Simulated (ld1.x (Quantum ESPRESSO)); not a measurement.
## Scattering properties, PAW potential for U (Z = 92)

```json
{"Element": "uranium (U)", "Generator": "ld1.x (Quantum ESPRESSO) 7.5", "Type": "PAW", "Functional": "PBE", "Relativity": "fully relativistic", "Frozen core": "[Xe] 4f14 5d10", "Valence charge": "14", "Reference configuration": "5f3 6s2 6p6 6d1 7s2 7p0", "Partial waves": "6s (bound): rcut 1.85, rcutus 2.00 bohr; 7s (bound): rcut 1.85, rcutus 2.00 bohr; 6p (bound): rcut 2.65, rcutus 2.85 bohr; 7p (bound, empty): rcut 2.65, rcutus 2.85 bohr; 6d (bound): rcut 3.35, rcutus 3.55 bohr; 6d channel at 0.8 Ry: rcut 3.35, rcutus 3.55 bohr; 5f (bound): rcut 1.95, rcutus 2.05 bohr; 5f channel at 0.3 Ry: rcut 1.95, rcutus 2.05 bohr", "Local potential": "all-electron potential smoothed inside 1.55 bohr (lloc = -1)", "Core correction": "a·sin(br)/r model core, default radius (ld1.x builds one for every PAW set, though the input has nlcc=.false.)", "Augmentation charge": "BESSEL, radius 1.60 bohr"}
```

Open shells are filled in proportion to 2j + 1 (rel_dist='average').

The phase is arctan(r·u′/u) with u = r·R(r), unwrapped; energies in Ry, scanned from -6 to 5 Ry. A pole is an energy at which the radial function vanishes at the test radius. The pseudo phase is shifted by a multiple of π to meet the all-electron one at the reference energy, and phase errors are pseudo minus all-electron; the curves can meet again beyond the range given. Levels narrower than the energy grid can be missing from the lists of poles.

For each channel, where are the poles, and over which energies does the pseudopotential scatter like the atom?

```csv
channel,radius (bohr),reference energy (Ry),"poles, all-electron","poles, pseudo",unbroken range about the reference energy with phases within 0.05 rad,phase error 1 Ry above the reference energy (rad)
s,3.85,-0.31,"-3.48, 0.71","-3.48, 0.71",the whole range,-0.000
p1/2,3.85,-0.12,"-2.18, 1.41","-2.18, -1.28, 0.78, 3.42",-1.0 to 0.1,-0.191
p3/2,3.85,-0.08,"-1.50, 1.92","-1.49, 2.81",-0.6 to 0.2,+0.135
d3/2,3.85,-0.19,"0.16, 3.44","-1.22, 0.14, 1.89",-0.4 to 1.1,-0.000
d5/2,3.85,-0.16,"0.25, 3.58","-3.14, 0.24, 1.92",-2.8 to 1.2,-0.000
f5/2,3.85,-0.27,"-0.24, 2.24","-0.24, 2.24",below 3.9,+0.000
f7/2,3.85,-0.21,"-0.17, 2.28","-0.17, 2.28",below 3.8,+0.000
```

The ghost test of this file was not conclusive.

Phases in the p1/2 channel:

```
E (Ry)  all-electron  pseudo
 -6.00         1.460   4.602
 -5.74         1.458   4.599
 -5.48         1.455   4.596
 -5.22         1.451   4.593
 -4.96         1.448   4.590
 -4.70         1.444   4.586
 -4.44         1.440   4.582
 -4.18         1.435   4.577
 -3.92         1.430   4.572
 -3.66         1.424   4.566
 -3.40         1.417   4.560
 -3.14         1.409   4.552
 -2.88         1.398   4.542
 -2.62         1.383   4.528
 -2.36         1.345   4.491
 -2.10        -1.710   1.436
 -1.84        -1.766   1.386
 -1.58        -1.793   1.372
 -1.32        -1.823   1.487
 -1.06        -1.863  -1.914
 -0.80        -1.924  -1.950
 -0.54        -2.029  -2.045
 -0.28        -2.253  -2.260
 -0.02        -2.898  -2.906
  0.24        -3.943  -4.034
  0.50        -4.376  -4.492
  0.76        -4.544  -4.699
  1.02        -4.633  -4.891
  1.28        -4.690  -5.364
  1.54        -4.734  -7.031
  1.80        -4.772  -7.528
  2.06        -4.810  -7.666
  2.32        -4.853  -7.734
  2.58        -4.910  -7.776
  2.84        -4.998  -7.806
  3.10        -5.172  -7.830
  3.36        -5.668  -7.849
  3.62        -6.842  -7.867
  3.88        -7.400  -7.882
  4.14        -7.587  -7.897
  4.40        -7.676  -7.912
  4.66        -7.729  -7.928
  4.92        -7.765  -7.945
```

The run behind this needed 3.8 s of wall time on one thread (processor not recorded).
